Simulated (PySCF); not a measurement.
## Spinor energies of Fm⁷⁰⁺ (fermium, charge +70)

Start: [Ar] 3d10 4s2. Calculated with PySCF 2.14 in an uncontracted even-tempered set (17 s from 6.2 bohr⁻², ratio 2.6; 15 p from 8 bohr⁻², ratio 2.6; 10 d from 8 bohr⁻², ratio 2.6; 6 f from 8.2 bohr⁻², ratio 2.8): generalised Hartree-Fock with the X2C-1e Hamiltonian and a Gaussian nucleus; spin-orbit coupling (SO) screened by Boettger's factors.

```csv
spinor shell,electrons,"ε, screened SO (eV)",weight of nominal j (screened SO),"rms radius, screened SO (bohr)"
1s1/2,2,-147558.7,1.000,0.0133
2s1/2,2,-32447.0,1.000,0.0541
2p1/2,2,-31534.4,1.000,0.0450
2p3/2,4,-25668.3,1.000,0.0555
3s1/2,2,-11706.6,1.000,0.137
3p1/2,2,-11301.9,1.000,0.129
3p3/2,4,-9844.8,1.000,0.148
3d3/2,4,-9260.4,1.000,0.127
3d5/2,6,-8975.4,1.000,0.132
4s1/2,2,-5760.5,1.000,0.271
```

```tsv
quantity	screened SO
E (hartree)	-30253.91166
M_J	0
⟨J²⟩	0.000
⟨L²⟩	0.257
⟨S²⟩	0.257
```

Breit and QED terms are absent; they matter most for the inner s and p1/2 levels.

Densities and radii are taken from the X2C orbitals without a picture-change correction, which distorts them close to the nucleus.

The PySCF run behind this needed 16 s on one thread of Arm Neoverse V2. The host was shared with other jobs, which can slow a run. Work shared with other runs, such as the integrals, isn't counted.
